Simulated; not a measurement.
Consider the cleavage of the B–B bond: `BB(C)O` + `CC(O)[SeH]` → `B[Se]C(C)O` + `CBO`.

Isolated molecules relaxed with PBE0-D4/def2-TZVP; ΔE leaves out vibrations. CCSD(T)/CBS adds triple-zeta CCSD(T) − MP2 to the extrapolated MP2 energy (def2 sets, frozen cores). Functionals use def2-TZVPP. B3LYP here is the variant with VWN-RPA as its local correlation; programs differ in this. For Se outer-core shells are correlated without core-valence functions, which leaves a few kJ/mol of doubt a bond. Scalar relativity is left out up to krypton. Each species was taken in one conformer, which may not be the lowest.

`BB(C)O`:

Z-matrix (Å, degrees):
```
C
B 1 1.575
H 1 1.093 2 113.8
H 1 1.094 2 111.5 3 123.7
H 1 1.097 2 108.5 3 -118.0
O 2 1.367 1 115.8 3 -144.8
B 2 1.681 1 118.7 3 36.1
H 6 0.959 2 114.4 1 -178.3
H 7 1.201 2 121.9 1 -90.6
H 7 1.200 2 122.5 1 85.1
```

`CC(O)[SeH]`:

Cartesian coordinates in Å:
```
C 0.564 0.256 -0.792
C -0.410 -0.443 0.127
O -1.469 0.396 0.519
Se 0.447 -1.144 1.740
H 1.373 -0.412 -1.088
H 0.050 0.591 -1.700
H 0.994 1.131 -0.300
H -0.792 -1.356 -0.349
H -1.804 0.837 -0.269
H 1.047 0.145 2.112
```

`B[Se]C(C)O`:

Z-matrix (Å, degrees):
```
C
Se 1 2.002
O 1 1.391 2 111.0
C 1 1.504 2 110.1 3 -119.9
H 1 1.095 2 103.6 3 120.5
B 2 1.886 1 100.6 3 -106.4
H 3 0.961 1 109.0 2 61.6
H 4 1.090 1 110.8 2 -60.1
H 4 1.092 1 110.6 2 60.8
H 4 1.093 1 109.2 2 179.8
H 6 1.195 2 119.9 1 -1.3
H 6 1.191 2 117.5 1 178.8
```

`CBO`:

```xyz
8

C    -0.952   -0.326    0.003
B     0.437    0.379    0.037
O     1.562   -0.355   -0.152
H    -0.888   -1.400   -0.180
H    -1.586    0.125   -0.769
H    -1.483   -0.160    0.947
H     0.544    1.566    0.227
H     2.365    0.170   -0.114
```

```csv
level,ΔE (kJ/mol),difference from CCSD(T)/CBS
PBE-D4,-146.8,-1.3
r2SCAN-D4,-148.1,-2.6
B2PLYP,-145.8,-0.3
PBE,-146.1,-0.6
r2SCAN,-147.9,-2.4
B3LYP,-141.1,4.4
MP2/def2-TZVPP,-153.8,-8.3
CCSD/def2-TZVPP,-140.4,5.1
CCSD(T)/def2-TZVPP,-145.3,0.2
MP2/CBS(def2),-154.0,-8.5
CCSD(T)/CBS,-145.5,0
```

Largest T1 diagnostic among the species: 0.013.

From PBE to PBE0 (25 % exact exchange), in def2-TZVPP and without D4, ΔE moves by +3.2 kJ/mol. In def2-TZVPP, CCSD(T) changes the Hartree–Fock value by −14.7 kJ/mol (the triples alone add −4.9 kJ/mol) and MP2 changes it by −23.2 kJ/mol.

CCSD(T)/CBS has its own doubt, a few kJ/mol and more with outer-core shells, so smaller differences from it don't rank the levels.

Wall times of runs on species here (8 to 12 atoms): PBE-D4/def2-TZVPP single point (4 runs), 1.3 to 3.1 s each on 2 to 4 threads; PBE0-D4/def2-TZVPP single point (4 runs), 1.2 to 3.7 s each on 2 to 4 threads; r2SCAN-D4/def2-TZVPP single point (4 runs), 2 to 6 s each on 2 to 4 threads; PBE0-D4/def2-TZVP relaxation (4 runs), 9.5 s to 4 min each on 2 to 4 threads; PBE0-D4/def2-TZVP vibrational analysis (2 runs), 39 s to 2 min each on 2 threads; CCSD(T)/def2-TZVPP single point (4 runs), 17 s to 5.7 min each on 2 to 4 threads. They ran on Arm Neoverse V1 or Arm Neoverse V2 (where recorded). Some hosts were shared with other jobs. The program was a development build.
